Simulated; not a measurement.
The numbers below are computed, except where a source is named.
Species: the barium ion Ba10+. Configuration: [Kr] 4d10. Level of theory: Dirac Kohn-Sham, exchange-only B88, spin-unpolarised, spherical densities, point nucleus (a radial shooting solver on a logarithmic mesh with Libxc functionals).

Spin-orbit splittings of the eigenvalues, e(l+1/2) - e(l-1/2), with zeta = 2 splitting/(2l+1) and mean radii in bohr:

| shell | occ. | splitting (eV) | zeta (eV) | <r> j=l-1/2 | <r> j=l+1/2 |
|---|---|---|---|---|---|
| 2p | 6 | 382.0 | 254.7 | 0.09191 | 0.09790 |
| 3p | 6 | 73.92 | 49.28 | 0.2814 | 0.2933 |
| 3d | 10 | 15.77 | 6.307 | 0.2641 | 0.2679 |
| 4p | 6 | 15.73 | 10.49 | 0.6903 | 0.7161 |
| 4d | 10 | 2.760 | 1.104 | 0.7725 | 0.7811 |

Timing: the run behind this needed 0.11 s of wall time on one thread (processor not recorded).
